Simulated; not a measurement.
Values are calculated unless marked as measured or tabulated.
Species: Th. Configuration: [Rn] 6d2 7s2. Level of theory: scalar-relativistic Kohn-Sham, r2SCAN, spin-polarised, spherical densities, finite nucleus; open shells are filled with parallel spins first (spin-orbit coupling, left out, can overturn this in heavy ions); meta-GGA in the generalised Kohn-Sham scheme; Fermi nuclear charge, rms radius 5.7848 fm (a radial shooting solver on a logarithmic mesh with Libxc functionals).

Radial electron density D(r) = 4 pi r^2 rho(r):

r (bohr),D(r) (e/bohr),spin D(r)
0.0007707,13.81,0.0000312
0.0009044,17.18,0.0000385
0.001061,21.28,0.0000472
0.001246,26.21,0.0000574
0.001462,32.09,0.0000691
0.001729,39.39,0.0000829
0.002029,47.48,0.0000970
0.002381,56.68,0.000111
0.002794,66.89,0.000124
0.003279,77.92,0.000133
0.003848,89.38,0.000134
0.004516,100.7,0.000122
0.005299,111.2,0.0000903
0.006219,120.0,0.0000277
0.007298,126.2,-0.0000776
0.008564,129.0,-0.000240
0.01005,128.3,-0.000472
0.01189,124.2,-0.000800
0.01395,118.8,-0.00118
0.01637,114.5,-0.00160
0.01921,114.3,-0.00195
0.02255,120.6,-0.00205
0.02646,134.1,-0.00162
0.03105,151.8,-0.000243
0.03644,168.0,0.00258
0.04276,175.7,0.00727
0.05018,171.0,0.0139
0.05888,156.5,0.0217
0.0691,142.2,0.0289
0.08109,139.3,0.0325
0.09592,151.5,0.0294
0.1126,166.0,0.0191
0.1321,165.4,0.00586
0.155,143.5,-0.00147
0.1819,114.4,0.00589
0.2135,100.6,0.0285
0.2505,108.5,0.0525
0.294,119.5,0.0568
0.345,112.1,0.0333
0.4049,85.65,0.00280
0.4751,57.73,0.00444
0.5575,42.29,0.0586
0.6543,37.34,0.135
0.774,32.95,0.161
0.9083,25.33,0.0938
1.066,17.33,-0.00592
1.251,12.06,-0.0212
1.468,9.366,0.130
1.723,7.471,0.414
2.021,5.490,0.702
2.372,3.666,0.857
2.784,2.384,0.830
3.267,1.632,0.662
3.834,1.155,0.437
4.499,0.7698,0.231
5.322,0.4290,0.0853
6.245,0.2000,0.0198
7.329,0.07332,0.000457
8.6,0.02051,-0.00168
10.09,0.004272,-0.000684
11.84,0.0006448,-0.000147

D(r) has 4 maxima, at r = 0.00898, 0.0438, 0.122, 0.304 bohr, and minima at 0.0179, 0.0773, 0.215 bohr, inside which lie 1.85, 10.88, 29.99 electrons.

The calculation behind this took 0.37 s of wall time on one thread (processor not recorded).
